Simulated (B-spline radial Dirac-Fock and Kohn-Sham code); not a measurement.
The free protactinium atom: differential elastic cross section for electrons at 905 eV

Level of theory: relativistic (Dirac) partial waves in the static field of the Dirac-Fock atom with Furness-McCarthy exchange, without polarisation or absorption potentials; an atomic code on a B-spline grid.

Input of the calculation (task.json; shells as n, l, electrons):

```json
{"items": [{
  "Z": 91,
  "q": 0,
  "cfg": [[1, 0, 2], [2, 0, 2], [2, 1, 6], [3, 0, 2], [3, 1, 6], [3, 2, 10], [4, 0, 2], [4, 1, 6], [4, 2, 10], [4, 3, 14], [5, 0, 2], [5, 1, 6], [5, 2, 10], [5, 3, 2], [6, 0, 2], [6, 1, 6], [6, 2, 1], [7, 0, 2]],
  "A": 231,
  "rrms": 5.6995,
  "do": "elastic",
  "energies": [[905.0, 0]],
  "theta": [0, 10, 20, 30, 40, 50, 60, 70, 80, 90, 100, 110, 120, 130, 140, 150, 160, 170, 180]
}]}
```

Command: `python xray2_run.py task.json out`

| θ (°) | dσ/dΩ (a₀²/sr) | Sherman function |
| --- | --- | --- |
| 0 | 443 | 0.000 |
| 10 | 26.8 | 0.000 |
| 20 | 3.55 | -0.014 |
| 30 | 1.11 | 0.003 |
| 40 | 0.675 | 0.068 |
| 50 | 0.400 | 0.064 |
| 60 | 0.116 | -0.133 |
| 70 | 0.110 | -0.190 |
| 80 | 0.273 | 0.039 |
| 90 | 0.253 | 0.140 |
| 100 | 0.0584 | 0.368 |
| 110 | 0.0345 | -0.530 |
| 120 | 0.263 | -0.176 |
| 130 | 0.396 | -0.109 |
| 140 | 0.209 | -0.103 |
| 150 | 0.0136 | -0.376 |
| 160 | 0.254 | -0.005 |
| 170 | 0.832 | -0.002 |
| 180 | 1.14 | 0.000 |

The total elastic cross section is 16.8 a₀², the first transport cross section 2.98 a₀² and the second, weighted with (3/2) sin²θ, 3.25 a₀². The mean deflection is ⟨1 − cos θ⟩ = 0.178, and 7.4 % of the collisions scatter beyond 90°.

On this grid of angles the cross section has minima near 70°, 110°, 150°, from interference among the few low partial waves with large phase shifts.
